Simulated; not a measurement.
All-electron atom: Lr II in [Rn] 5f14 6d2 (not the ground configuration). Method: Dirac Kohn-Sham, PBE, spin-unpolarised, spherical densities, point nucleus; open shells fill j = l - 1/2 first; computed with a radial shooting solver on a logarithmic mesh with Libxc functionals.

Radial electron density D(r) = 4 pi r^2 rho(r):

| r (bohr) | D(r) (e/bohr) |
|---|---|
| 0.002371 | 105.5 |
| 0.003265 | 133.6 |
| 0.004496 | 158.1 |
| 0.006142 | 171.7 |
| 0.008459 | 169.5 |
| 0.01165 | 155.3 |
| 0.01591 | 148.0 |
| 0.02192 | 166.6 |
| 0.02994 | 198.3 |
| 0.04123 | 199.1 |
| 0.05678 | 170.2 |
| 0.07757 | 182.3 |
| 0.1068 | 202.7 |
| 0.1471 | 150.9 |
| 0.201 | 142.6 |
| 0.2768 | 144.9 |
| 0.3811 | 75.99 |
| 0.5207 | 57.07 |
| 0.7171 | 48.44 |
| 0.9875 | 27.80 |
| 1.349 | 14.70 |
| 1.858 | 5.853 |
| 2.559 | 1.704 |
| 3.495 | 0.4986 |
| 4.814 | 0.1358 |
| 6.629 | 0.02196 |
| 9.056 | 0.001434 |

D(r) has 5 maxima, at r = 0.00693, 0.0354, 0.101, 0.242, 0.546 bohr, and minima at 0.0153, 0.0625, 0.175, 0.500 bohr, inside which lie 2.15, 10.76, 30.32, 64.05 electrons.

Time and hardware: the calculation behind this needed 0.32 s of wall time on one thread of Arm Neoverse N1. The host was shared with other jobs, which can slow a run.
